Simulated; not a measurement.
Values are calculated unless marked as measured or tabulated.
Species: Sg100+. Configuration: [He] 2s2 2p2.

Level of theory: Dirac Kohn-Sham, PBE, spin-unpolarised, spherical densities, finite nucleus; open shells fill j = l - 1/2 first; Fermi nuclear charge, rms radius 5.97 fm (estimated from 0.836 A^(1/3) + 0.57 fm) (a radial shooting solver on a logarithmic mesh with Libxc functionals).

Energy parts (hartree):
total: -20410.5045
kinetic: 32256.4428
electron-nucleus: -53148.8891
Hartree: 649.8810
exchange-correlation: -167.9391

Orbitals (lengths in bohr, moments of r in powers of bohr; <r^-3> diverges for s and p1/2):
orbital  occ.  eigenvalue (hartree)  <r^-3>      <r^2>  <1/r>  small-component weight
1s1/2       2             -6588.120       -  0.0001697  162.8                1.79e-01
2s1/2       2             -1666.953       -   0.002326  43.96                4.55e-02
2p1/2       2             -1648.375       -   0.001516  44.14                4.56e-02
2p3/2       0             -1336.190   64680   0.002552  27.78                3.66e-02

The highest occupied level is 2p1/2 at -44855 eV. The electron density at the nucleus is 1.949e+07 e/bohr^3. Summed over all electrons, <r^2> = 0.008022 bohr^2, which gives a Langevin (diamagnetic) susceptibility term of -0.00635 x 10^-6 cm^3/mol. The density falls to 0.001 e/bohr^3 at r = 0.20 bohr.

Run time: the run behind this took 0.02 s of wall time on one thread (processor not recorded).
